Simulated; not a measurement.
Q: Species: Ac. Configuration: [Rn] 6d1 7s2. Method: Dirac Kohn-Sham, PBE, spin-unpolarised, spherical densities, point nucleus; open shells fill j = l - 1/2 first; computed with a radial shooting solver on a logarithmic mesh with Libxc functionals.

Spin-orbit splittings of the eigenvalues, e(l+1/2) - e(l-1/2), with zeta = 2 splitting/(2l+1) and mean radii in bohr:

shell  occ.  splitting (eV)  zeta (eV)  <r> j=l-1/2  <r> j=l+1/2
2p        6            3251       2168      0.04832      0.05815
3p        6           742.5      495.0       0.1455       0.1632
3d       10           153.1      61.23       0.1410       0.1463
4p        6           190.2      126.8       0.3365       0.3724
4d       10               ?          ?       0.3710       0.3819
4f       14           8.874      2.535       0.3761       0.3817
5p        6           42.64      28.43       0.7480       0.8281
5d       10           6.169      2.468       0.9450       0.9746
6p        6           6.691      4.460        1.810        2.051
6d        1          0.3718     0.1487        3.468        3.682
7p        0          0.4858     0.3239        5.736        6.608

Estimate the 4d splitting.

A: 35.24 eV (zeta = 14.09 eV).

The run behind this took 0.24 s of wall time on one thread of Intel Xeon Platinum 8375C. The host was shared with other jobs, which can slow a run.
